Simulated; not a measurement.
The numbers below are computed, except where a source is named.
Ionisation ladder of americium, from Am XLV to Am LXVI. Each ion is in the ground configuration listed by NIST, and IE = E(next ion) - E(this ion). Level of theory: non-relativistic Kohn-Sham, TPSS, spin-polarised, spherical densities, point nucleus; open shells are filled with parallel spins first (spin-orbit coupling, left out, can overturn this in heavy ions); meta-GGA in the generalised Kohn-Sham scheme; relativity is left out, which matters for an element this heavy (a radial shooting solver on a logarithmic mesh with Libxc functionals).

| species | configuration | E (hartree) | IE, Delta-SCF (eV) | IE, NIST (eV) | kind | error (eV) |
|---|---|---|---|---|---|---|
| Am XLV | [Kr] 4d10 4f5 | -26519.8247 | 2199.1 | 2160 | theory | +39.1 |
| Am XLVI | [Kr] 4d10 4f4 | -26439.0086 | 2275.8 | 2240 | theory | +35.8 |
| Am XLVII | [Kr] 4d10 4f3 | -26355.3727 | 2353.4 | 2320 | theory | +33.4 |
| Am XLVIII | [Kr] 4d10 4f2 | -26268.8862 | 2431.8 | 2410 | theory | +21.8 |
| Am XLIX | [Kr] 4d10 4f1 | -26179.5194 | 2510.9 | 2480 | theory | +30.9 |
| Am L | [Kr] 4d10 | -26087.2438 | 2887.7 | 2874 | theory | +13.7 |
| Am LI | [Kr] 4d9 | -25981.1216 | 2960.4 | 2946 | theory | +14.4 |
| Am LII | [Kr] 4d8 | -25872.3291 | 3033.4 | 3021 | theory | +12.4 |
| Am LIII | [Kr] 4d7 | -25760.8552 | 3106.6 | 3101 | theory | +5.6 |
| Am LIV | [Kr] 4d6 | -25646.6909 | 3179.9 | 3178 | theory | +1.9 |
| Am LV | [Kr] 4d5 | -25529.8304 | 3274.2 | 3251 | theory | +23.2 |
| Am LVI | [Kr] 4d4 | -25409.5075 | 3349.8 | 3402 | theory | -52.2 |
| Am LVII | [Kr] 4d3 | -25286.4032 | 3425.8 | 3479 | theory | -53.2 |
| Am LVIII | [Kr] 4d2 | -25160.5068 | 3502.0 | 3563 | theory | -61.0 |
| Am LIX | [Kr] 4d1 | -25031.8098 | 3578.4 | 3641 | theory | -62.6 |
| Am LX | [Kr] | -24900.3070 | 3874.3 | 3956 | theory | -81.7 |
| Am LXI | [Ar] 3d10 4s2 4p5 | -24757.9293 | 3945.9 | 4033 | theory | -87.1 |
| Am LXII | [Ar] 3d10 4s2 4p4 | -24612.9210 | 4016.1 | 4115 | theory | -98.9 |
| Am LXIII | [Ar] 3d10 4s2 4p3 | -24465.3327 | 4110.2 | 4191 | theory | -80.8 |
| Am LXIV | [Ar] 3d10 4s2 4p2 | -24314.2866 | 4183.0 | 4642 | theory | -459.0 |
| Am LXV | [Ar] 3d10 4s2 4p1 | -24160.5654 | 4254.3 | 4733 | theory | -478.7 |
| Am LXVI | [Ar] 3d10 4s2 | -24004.2216 | 4444.1 | 4960 | theory | -515.9 |

Reference values: NIST Atomic Spectra Database (exp. = measured, semi-emp. = semi-empirical, theory = theoretical value adopted there). The ionisation energy per charge of the ion left behind rises most, in proportion, at Am L ([Kr] 4d10), from 51.244 to 57.755 eV. Relativity is left out here, which matters for elements this heavy. Open shells are spherical and high-spin; term and fine-structure splittings are not resolved.

Timing: 23 timed runs behind this took 0.1 to 0.2 s of wall time each (median 0.14 s), on one thread (processor not recorded).
